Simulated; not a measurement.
Consider the formal exchange of groups at a B–C bond: `C=C(F)BC` + `CCC(O)O` → `C=C(F)BO` + `CCC(C)O`.

Calculated with an electronic-structure code (gas phase, PBE0-D4/def2-TZVP geometries, no zero-point term in ΔE). CCSD(T)/CBS is the MP2 limit (def2-TZVPP, def2-QZVPP) plus CCSD(T) − MP2 in def2-TZVPP, frozen cores. Functionals use def2-TZVPP. B3LYP here is the variant with VWN-RPA as its local correlation; programs differ in this. One conformer a species, not always the lowest.

`C=C(F)BC`:

```xyz
11

C    -0.492   -1.685    0.268
C    -0.872   -0.473    0.667
F    -1.920   -0.397    1.521
B    -0.230    0.873    0.246
C     0.984    0.983   -0.717
H     0.341   -1.785   -0.413
H    -0.994   -2.584    0.607
H    -0.711    1.871    0.702
H     0.718    1.632   -1.561
H     1.796    1.516   -0.208
H     1.381    0.048   -1.113
```

`CCC(O)O`:

Cartesian coordinates in Å:
```
C 0.847 -0.496 -1.325
C 0.650 0.362 -0.089
C -0.756 0.283 0.465
O -0.825 1.172 1.547
O -1.125 -1.014 0.849
H 1.876 -0.432 -1.684
H 0.622 -1.544 -1.118
H 0.191 -0.173 -2.138
H 0.867 1.412 -0.306
H 1.340 0.063 0.709
H -1.488 0.551 -0.309
H -1.719 1.130 1.899
H -0.481 -1.316 1.500
```

`C=C(F)BO`:

Z-matrix (Å, degrees):
```
C
C 1 1.326
H 1 1.082 2 118.6
H 1 1.084 2 122.5 3 -180.0
F 2 1.362 1 118.8 3 -180.0
B 2 1.557 1 126.5 3 -0.0
O 6 1.347 2 120.4 1 -180.0
H 6 1.195 2 120.9 1 -0.0
H 7 0.964 6 112.4 2 0.0
```

`CCC(C)O`:

```xyz
15

C     1.732   -0.241   -0.807
C     0.352    0.376   -0.659
C    -0.387   -0.076    0.593
C    -1.750    0.565    0.711
O    -0.599   -1.480    0.602
H     2.252    0.156   -1.682
H     2.356   -0.035    0.068
H     1.680   -1.326   -0.940
H    -0.265    0.131   -1.530
H     0.440    1.467   -0.627
H     0.217    0.206    1.471
H    -2.368    0.293   -0.148
H    -1.663    1.653    0.747
H    -2.254    0.225    1.616
H     0.257   -1.915    0.585
```

```tsv
level	ΔE (kJ/mol)	difference from CCSD(T)/CBS
PBE-D4	-139.2	8.8
r2SCAN-D4	-141.8	6.2
PBE0-D4	-140.1	7.9
B3LYP-D4	-143.6	4.4
ωB97M-V	-143.1	4.9
PBE	-138.4	9.6
r2SCAN	-141.6	6.4
PBE0	-139.4	8.6
HF/def2-TZVPP	-141.2	6.8
MP2/def2-TZVPP	-151.0	-3.0
SCS-MP2/def2-TZVPP	-149.6	-1.6
CCSD/def2-TZVPP	-146.4	1.6
MP2/def2-QZVPP	-152.0	-4.0
HF/CBS(def2)	-142.3	5.7
MP2/CBS(def2)	-152.2	-4.2
CCSD/CBS(def2)	-147.6	0.4
CCSD(T)/CBS	-148.0	0
```

Largest T1 diagnostic among the species: 0.014.

In def2-TZVPP, CCSD(T) changes the Hartree–Fock value by −5.6 kJ/mol (the triples alone add −0.4 kJ/mol) and MP2 changes it by −9.8 kJ/mol.

CCSD(T)/CBS has its own doubt, a few kJ/mol and more with outer-core shells, so smaller differences from it don't rank the levels.

Wall-clock times of runs on species here (9 to 15 atoms): PBE-D4/def2-TZVPP single point (4 runs), 1.1 to 2.7 s each; B3LYP-D4/def2-TZVPP single point (4 runs), 1.9 to 4.7 s each; B97M-V/def2-TZVPP single point (3 runs), 3 to 10 s each; wB97M-V/def2-TZVPP single point (4 runs), 3.9 to 12 s each; MP2/def2-QZVPP single point (4 runs), 11 to 32 s each; CCSD(T)/def2-TZVPP single point (4 runs), 29 s to 4 min each. They ran on 2 to 4 threads of various Arm Neoverse and Intel Xeon processors. The hosts were shared, and the program was a development build.
